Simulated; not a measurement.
Reactions of CH3BCl2Se, SMILES `C[Se]B(Cl)Cl`.

Isolated molecules relaxed with PBE0-D4/def2-TZVP; ΔE leaves out vibrations. CBS: MP2 limit from def2 TZ/QZ plus the TZ coupled-cluster correction, frozen cores. This one scheme is used for every species. DFT in def2-TZVPP. B3LYP here is the variant with VWN-RPA as its local correlation; programs differ in this. Triplets are unrestricted, without spin–orbit coupling. For Ga, Se outer-core shells are correlated without core-valence functions, which leaves a few kJ/mol of doubt a bond. Scalar relativity is left out up to krypton. Each species was taken in one conformer, which may not be the lowest.

```json
{"reaction": "`C[Se]B(Cl)Cl` + `N=C=O` → `O=C=NB(Cl)Cl` + `C[SeH]`", "CCSD(T)/CBS(def2) (kJ/mol)": "-18"}
{"reaction": "`C[Se]B(Cl)Cl` + `[SiH3][SeH]` → `C[Se][Se][SiH3]` + `ClBCl`", "CCSD(T)/CBS(def2) (kJ/mol)": "53"}
{"reaction": "`C[Se]B(Cl)Cl` + `C[NH][AlH][NH2]` → `C[N](C)[AlH][NH2]` + `ClB(Cl)[SeH]`", "CCSD(T)/CBS(def2) (kJ/mol)": "34"}
{"reaction": "`C[Se]B(Cl)Cl` + H–F → `FB(Cl)Cl` + `C[SeH]`", "CCSD(T)/CBS(def2) (kJ/mol)": "-51"}
{"reaction": "`C[Se]B(Cl)Cl` + `[CH3][GaH2]` → `[CH3][GaH][Se]C` + `ClBCl`", "CCSD(T)/CBS(def2) (kJ/mol)": "?"}
{"reaction": "`C[Se]B(Cl)Cl` + `[Cl][GaH2]` → `C[Se][GaH][Cl]` + `ClBCl`", "CCSD(T)/CBS(def2) (kJ/mol)": "?"}
{"reaction": "`C[Se]B(Cl)Cl` + H–F → `C[Se]B(F)Cl` + HCl", "CCSD(T)/CBS(def2) (kJ/mol)": "-44"}
{"reaction": "`C[Se]B(Cl)Cl` → `[CH2]` (triplet) + `ClB(Cl)[SeH]`", "CCSD(T)/CBS(def2) (kJ/mol)": "440"}
{"reaction": "`C[Se]B(Cl)Cl` + `C=NC` → `C/N=C\\[Se]C` + `ClBCl`", "CCSD(T)/CBS(def2) (kJ/mol)": "?"}
{"reaction": "`C[Se]B(Cl)Cl` + `N[Si](O)(O)O` → `CO[Si](N)(O)O` + `ClB(Cl)[SeH]`", "CCSD(T)/CBS(def2) (kJ/mol)": "62"}
```

Fill in the missing values. (Best estimate.)

The program gave: `C[Se]B(Cl)Cl` + `[CH3][GaH2]` → `[CH3][GaH][Se]C` + `ClBCl`: -48.6 kJ/mol; `C[Se]B(Cl)Cl` + `[Cl][GaH2]` → `C[Se][GaH][Cl]` + `ClBCl`: -41.7 kJ/mol; `C[Se]B(Cl)Cl` + `C=NC` → `C/N=C\[Se]C` + `ClBCl`: +84.8 kJ/mol.

Largest T1 diagnostic: 0.018, for `N=C=O`.

Wall times of runs on species here (2 to 14 atoms): PBE0-D4/def2-TZVPP single point (23 runs), 0.15 to 6 s each on 2 to 4 threads, plus one NVIDIA H100 GPU for one of the runs; PBE0-D4/def2-TZVP vibrational analysis (21 runs), 1.2 s to 3.6 min each on 2 to 4 threads, plus one NVIDIA H100 GPU for one of the runs. They ran on various AMD EPYC, Arm Neoverse and Intel Xeon processors (where recorded). Some hosts and some GPUs were shared with other jobs. The program was a development build.
